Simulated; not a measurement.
`NC#CCO` + `N[SiH2]F` → `OCN[SiH2]F` + `C#CN`  (substitution at a C–C bond)

Isolated molecules relaxed with PBE0-D4/def2-TZVP; ΔE leaves out vibrations. CCSD(T)/CBS is the MP2 limit (def2-TZVPP, def2-QZVPP) plus CCSD(T) − MP2 in def2-TZVPP, frozen cores. This one scheme is used for every species. DFT in def2-TZVPP. HSE06 is defined as in plane-wave codes. One conformer a species, not always the lowest.

`NC#CCO`:

```xyz
10

N    -0.943    2.056   -0.890
C    -0.318    0.946   -0.473
C     0.213   -0.053   -0.057
C     0.801   -1.280    0.450
O     0.172   -1.795    1.609
H    -1.310    2.031   -1.828
H    -0.487    2.928   -0.668
H     0.802   -2.027   -0.357
H     1.847   -1.112    0.725
H    -0.777   -1.696    1.488
```

`N[SiH2]F`:

Cartesian coordinates in Å:
```
N 0.388 0.800 0.555
Si -0.129 -0.517 -0.380
F -1.708 -0.796 -0.328
H 0.264 1.751 0.249
H 0.486 0.738 1.554
H 0.514 -1.741 0.146
H 0.185 -0.233 -1.797
```

`OCN[SiH2]F`:

Cartesian coordinates in Å:
```
O 1.418 1.183 -1.043
C 1.264 0.138 -0.116
N 0.073 -0.642 -0.303
Si -1.378 -0.423 0.556
F -2.184 0.895 0.116
H 0.652 1.761 -0.975
H 2.154 -0.484 -0.242
H 1.257 0.516 0.915
H 0.058 -1.147 -1.177
H -1.055 -0.221 1.986
H -2.260 -1.577 0.283
```

`C#CN`:

```xyz
6

C    -1.319   -0.472   -0.357
C    -0.197   -0.141   -0.078
N     1.077    0.168    0.215
H    -2.312   -0.761   -0.602
H     1.489    0.878   -0.372
H     1.262    0.328    1.194
```

| level | ΔE (kJ/mol) | difference from CCSD(T)/CBS |
| --- | --- | --- |
| LDA (SPW92) | 25.8 | 5.4 |
| PBE-D4 | 25.7 | 5.3 |
| revPBE-D4 | 22.8 | 2.4 |
| BLYP-D4 | 21.8 | 1.4 |
| HSE06-D4 | 25.7 | 5.3 |
| BHLYP | 24.8 | 4.4 |
| MP2/def2-TZVPP | 22.6 | 2.2 |
| CCSD(T)/def2-TZVPP | 19.2 | -1.2 |
| HF/CBS(def2) | 22.0 | 1.6 |
| CCSD/CBS(def2) | 20.9 | 0.5 |
| CCSD(T)/CBS | 20.4 | 0 |

Largest T1 diagnostic among the species: 0.012.

The D4 term adds −4.1 kJ/mol with B3LYP and −2.2 kJ/mol with PBE0; it sums over pairs of atoms, weighted by their polarisabilities, and B3LYP, whose exchange is more repulsive, gets the larger term. Leaving LDA and LC-ωPBE aside and taking each functional with its dispersion term where it has one, the values, not all of them listed here, spread over 6.9 kJ/mol, from ωB97X-V to B97M-V.

B3LYP here is the variant with VWN-RPA as its local correlation; programs differ in this.

CCSD(T)/CBS has its own doubt, a few kJ/mol and more with outer-core shells, so smaller differences from it don't rank the levels.

Wall times of runs on species here (6 to 11 atoms): HSE06-D4/def2-TZVPP single point (2 runs), 0.6 to 2 s each on 2 threads; BLYP-D4/def2-TZVPP single point (4 runs), 0.5 to 4.3 s each on 2 to 4 threads; LC-wPBE/def2-TZVPP single point (2 runs), 3 to 4.7 s each on 2 to 4 threads; B97M-V/def2-TZVPP single point (4 runs), 1.4 to 17 s each on 2 to 4 threads; CCSD(T)/def2-TZVPP single point (4 runs), 3.3 s to 2.8 min each on 2 to 4 threads; CCSD(T)/def2-QZVPP single point, 2.9 min on 2 threads. The processor was Arm Neoverse V1 (where recorded). Some hosts were shared with other jobs. The program was a development build.
